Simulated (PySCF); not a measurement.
The dipole of `c1n[nH]nc1C1CC1` from its density and from atomic charges.

Coordinates (PBE0-D3(BJ)/def2-SVP, Å) and charges (e) from the PBE0/pcSseg-1 density (PySCF):

| atom | x | y | z | Mulliken | IAO | Hirshfeld | ESP-fitted |
| --- | --- | --- | --- | --- | --- | --- | --- |
| C1 | 1.706 | -1.112 | 0.262 | +0.0588 | -0.1151 | -0.0401 | -0.0124 |
| N2 | 2.678 | -0.806 | -0.591 | -0.2279 | -0.2239 | -0.1404 | -0.4727 |
| N3 | 2.138 | 0.120 | -1.344 | -0.0169 | +0.0011 | +0.0370 | +0.3106 |
| N4 | 0.896 | 0.455 | -1.073 | -0.3041 | -0.2580 | -0.1332 | -0.4633 |
| C5 | 0.577 | -0.319 | -0.035 | +0.1613 | +0.0619 | +0.0244 | +0.3326 |
| C6 | -0.740 | -0.274 | 0.623 | -0.2762 | -0.1479 | -0.0458 | -0.2916 |
| C7 | -1.416 | 1.055 | 0.855 | -0.1836 | -0.2777 | -0.0855 | -0.3093 |
| C8 | -1.959 | 0.117 | -0.170 | -0.1774 | -0.2780 | -0.0858 | -0.2678 |
| H9 | 1.845 | -1.866 | 1.034 | +0.0933 | +0.1674 | +0.0624 | +0.1384 |
| H10 | 2.650 | 0.554 | -2.103 | +0.2069 | +0.3137 | +0.1670 | +0.2346 |
| H11 | -0.872 | -1.035 | 1.396 | +0.1069 | +0.1495 | +0.0505 | +0.1660 |
| H12 | -1.965 | 1.188 | 1.791 | +0.1338 | +0.1471 | +0.0492 | +0.1673 |
| H13 | -0.880 | 1.940 | 0.502 | +0.1438 | +0.1549 | +0.0457 | +0.1625 |
| H14 | -2.895 | -0.408 | 0.037 | +0.1341 | +0.1474 | +0.0494 | +0.1619 |
| H15 | -1.787 | 0.364 | -1.221 | +0.1471 | +0.1574 | +0.0450 | +0.1431 |

Question: Compute μ = Σ q r for each scheme (1 e·Å = 4.803 D) and compare with the dipole of the full density.

Answer: The full density gives (-0.59, 0.13, 0.21) D, 0.64 D in size; dipole vectors point from the negative to the positive end.

```csv
scheme,μx,μy,μz,size (D),share of the full size (%),angle to the full dipole (°)
Mulliken,-1.57,0.26,0.68,1.73,271,5
IAO,-0.32,0.31,-0.15,0.47,73,49
Hirshfeld,0.03,0.35,-0.39,0.52,82,99
ESP-fitted,-0.63,0.18,0.18,0.68,107,5
```

Question: Which set comes closest?

Answer: Length of the difference vector: ESP-fitted 0.07 D, IAO 0.48 D, Hirshfeld 0.88 D, Mulliken 1.10 D. Closest: ESP-fitted. 

Question: What is left for the Hirshfeld atoms' own dipoles?

Answer: The Hirshfeld atoms' densities add up to the full density, so μ = Σ q r + Σ (atomic dipoles). The atomic dipoles sum to (-0.59, 0.13, 0.21) − (0.03, 0.35, -0.39) = (-0.62, -0.22, 0.60) D, 0.88 D in size.

Question: With the origin at the mean of the coordinates, (-0.001, -0.002, -0.003) Å, which are the largest single terms, by size, of the Mulliken dipole along the direction of the full one?

Answer: N2 +3.10, H10 -2.99, H12 +1.69, H14 +1.68, C7 -1.59 D; all 15 atoms together +1.73 D. The single terms depend on the origin, their sum doesn't.

Question: Give the size of the full dipole in other units.

Answer: 0.64 D = 0.252 au = 0.133 e·Å = 2.14 × 10⁻³⁰ C·m.

Isolated species at its PBE0-D3(BJ)/def2-SVP geometry (one conformer only).

Conformer computed: `[cH:1]1[n:2][nH:3][n:4][c:5]1[CH:6]1[CH2:7][CH2:8]1`: N4–C5–C6–C7 -41°.

Cost: the PBE0/pcSseg-1 NMR shielding run behind this (15 atoms in its input) took 21 s of wall time on one thread of Arm Neoverse V2, with a peak memory of 0.85 GiB. The host was shared with other jobs, which can slow a run.
